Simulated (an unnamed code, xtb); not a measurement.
Relative energy of two structures of C2HFLi−

Structure X is a singlet given by its coordinates and structure Y is a singlet given by its coordinates. Both are isolated ions in the gas phase, relaxed with B3LYP-D3(BJ)/def2-SVPD.

X (Å):

```csv
atom,x (Å),y (Å),z (Å)
C,-1.2303,-1.1346,0.8191
C,-0.0258,-0.8533,0.2719
F,-2.0954,-0.0186,1.2012
Li,-0.3281,-2.7116,0.4239
H,0.2451,0.2150,0.1406
```

Close contacts (Å): C1–C2 1.35, C1–F3 1.46, C1–Li4 1.86, C2–Li4 1.89, C2–H5 1.11.

Y (Å):

```json
{"atom": "C", "x (Å)": "0.0000", "y (Å)": "0.0000", "z (Å)": "-1.6264"}
{"atom": "C", "x (Å)": "0.0000", "y (Å)": "0.0000", "z (Å)": "-0.3906"}
{"atom": "F", "x (Å)": "0.0000", "y (Å)": "0.0000", "z (Å)": "-2.9451"}
{"atom": "Li", "x (Å)": "0.0000", "y (Å)": "0.0000", "z (Å)": "1.6240"}
{"atom": "H", "x (Å)": "0.0000", "y (Å)": "0.0000", "z (Å)": "3.3381"}
```

Close contacts (Å): C1–C2 1.24, C1–F3 1.32, C2–Li4 2.01, Li4–H5 1.71.

Energies in hartree; the thermal terms are from B3LYP-D3(BJ)/def2-SVPD harmonic frequencies (ideal gas, rigid rotor, one conformer each, 298.15 K, 1 atm) and include the zero-point energy:

```
                                 X           Y
E, CCSD(T)/def2-TZVPPD  −183.832639  −183.843156
     zero-point energy     0.019875     0.014005
          H(298 K) − E     0.025046     0.020860
          G(298 K) − E    −0.005900    −0.012260
```

Q: Work out ΔE, ΔE₀, ΔH and ΔG for X → Y in kJ/mol (1 Eh = 2625.50 kJ/mol) and the equilibrium ratio [Y]/[X].

A: 1. ΔE = −183.843156 − (−183.832639) = −0.010517 Eh = −27.61 kJ/mol.
2. ΔE₀ = ΔE + ΔZPE = −0.010517 + (−0.005870) Eh = −43.02 kJ/mol.
3. ΔH = ΔE + (−0.004186) Eh = −38.60 kJ/mol.
4. ΔG = ΔE + (−0.006360) Eh = −44.31 kJ/mol, so ΔS = (ΔH − ΔG)/T = +19.1 J/(mol K).
5. kT = 0.9442 mEh, so K = [Y]/[X] = exp(−ΔG/kT) = exp(+17.87) ≈ 5.8 × 10^7.

Structure Y is favoured at this temperature. An error of 4 kJ/mol in ΔG would change K by a factor of 5. Large T1 diagnostics make the coupled-cluster value less sure. Mirror images and further conformers aren't counted.

Other levels gave ΔE = −10.1 (B3LYP-D3(BJ)/def2-SVPD); −69.2 (HF/def2-TZVPPD); −23.0 (MP2/def2-TZVPPD) kJ/mol. The correlated steps freeze 3 core orbitals; the last core shell of Li is correlated, in a basis made for valence electrons. Programs: unnamed code.

The unnamed code was a development build.
